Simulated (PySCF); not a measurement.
(H3Sn)2S: computed shieldings and shifts

(H3Sn)2S, H6SSn2, point group C1.

Geometry:
```json
{"atom": "Sn1", "x (Å)": "-1.017", "y (Å)": "-1.333", "z (Å)": "0.775"}
{"atom": "H2", "x (Å)": "-0.731", "y (Å)": "-0.621", "z (Å)": "2.307"}
{"atom": "H3", "x (Å)": "-1.320", "y (Å)": "-3.010", "z (Å)": "0.910"}
{"atom": "H4", "x (Å)": "-2.308", "y (Å)": "-0.529", "z (Å)": "-0.019"}
{"atom": "S5", "x (Å)": "0.988", "y (Å)": "-1.157", "z (Å)": "-0.579"}
{"atom": "Sn6", "x (Å)": "1.102", "y (Å)": "1.253", "z (Å)": "-0.817"}
{"atom": "H7", "x (Å)": "2.708", "y (Å)": "1.589", "z (Å)": "-1.295"}
{"atom": "H8", "x (Å)": "-0.022", "y (Å)": "1.767", "z (Å)": "-2.004"}
{"atom": "H9", "x (Å)": "0.732", "y (Å)": "1.972", "z (Å)": "0.696"}
```

GIAO calculations in PySCF 2.14 on the PBE0-D3(BJ)/def2-SVP structure: isolated species, scalar relativity only through the core potential, equivalent atoms averaged; basis pcSseg-1 (def2-TZVP on Sn).

(1) Give the isotropic shieldings (ppm) with KT2, PBE0.

(2) And the chemical shifts, against references computed in the same way?

(3) Which part of the shielding of S5 depends on the functional?

## Answers

(1) 
| atoms | environment | KT2 | PBE0 |
| --- | --- | --- | --- |
| S5 | sulfur bonded to 2 Sn | 837 | 874 |
| H2/H3/H4/H7/H8/H9 | hydrogen on a Sn bonded to S | 25.76 | 26.00 |
| HOMO–LUMO gap (eV) | – | 4.15 | 6.15 |

(2) 
```
            atoms  nucleus, reference   KT2  PBE0
               S5            ³³S, CS2  -319  -378
H2/H3/H4/H7/H8/H9             ¹H, TMS  5.42  5.27
```

(3) Diamagnetic: KT2 1060, PBE0 1058 ppm; paramagnetic: KT2 -222, PBE0 -184 ppm. The diamagnetic part, set mainly by inner electrons, hardly moves; the paramagnetic part goes with low-lying magnetically allowed excitations and carries the spread.

Sn is described by an effective core potential, so it has no shielding of its own here; spin–orbit effects on the atoms bonded to it, which can be large, are absent, and the values of these neighbours are rough.

Wall times with 9 atoms in the input: PBE0/pcSseg-1 Sn:def2-TZVP NMR shielding, 15 s; KT2/pcSseg-1 Sn:def2-TZVP NMR shielding, 16 s. They ran on one thread of Arm Neoverse V2. Each time covers all that its run computed. The hosts were shared with other jobs, which can slow a run.
